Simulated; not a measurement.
# Redistribution: CBrCl2F + CBr3F → CBrClF2 + CBr3Cl

Species: CBrCl2F `FC(Cl)(Cl)Br`, singlet; CBr3F (tribromofluoromethane) `FC(Br)(Br)Br`, singlet; CBrClF2 `FC(F)(Cl)Br`, singlet; CBr3Cl (tribromochloromethane) `ClC(Br)(Br)Br`, singlet. The partners trade Cl for F; both sit on C, so the bond types are kept.

Shapes, held fixed at every level: PBE0-D4/def2-TZVP. Programs: an electronic-structure code. The zero-point and thermal change to 298 K, harmonic and unscaled (PBE0-D4/def2-TZVP), is +0.5 kJ/mol.

Q: Estimate the reaction enthalpy at 298 K.

A: From tabulated heats of formation (Active Thermochemical Tables), ΔH(298 K) = -16.9 kJ/mol. Nearest: CCSD(T)/def2-TZVPP (-1.2); farthest: MP2/def2-SVP (-9.8). 8 of 8 levels lie within 10 kJ/mol. Relativity is left out for Br. Outer-core shells of Br are correlated, in sets that cover them unevenly. Core time is wall time times threads, on shared x86 and Arm servers, and rough.

```csv
level,kind,ΔH (kJ/mol),computed − measured,core time (all species)
r2SCAN-D4/def2-TZVPP,meta-GGA,-10.7,+6.2,52 s
PBE0-D4/def2-TZVPP,global hybrid,-14.3,+2.6,38 s
wB97M-V/def2-TZVPP,range-separated hybrid,-14.2,+2.7,2.1 min
B2PLYP/def2-TZVPP,double hybrid,-14.5,+2.4,62 s
MP2/def2-SVP,perturbation theory,-26.7,-9.8,–
CCSD(T)/def2-SVP,coupled cluster or CI,-23.2,-6.3,75 s
CCSD/def2-SVP,coupled cluster or CI,-23.6,-6.7,–
CCSD(T)/def2-TZVPP,coupled cluster or CI,-18.1,-1.2,16 min
```

Timing: 28 timed runs behind this (inputs of 5 atoms) needed 0.9 s to 3.2 min of wall time each (median 6.8 s), on 2 to 4 threads of AMD EPYC 7R13 or Arm Neoverse V2 (where recorded), plus one NVIDIA H100 GPU for 3 of the runs. Some hosts and some GPUs were shared with other jobs. The program was a development build.
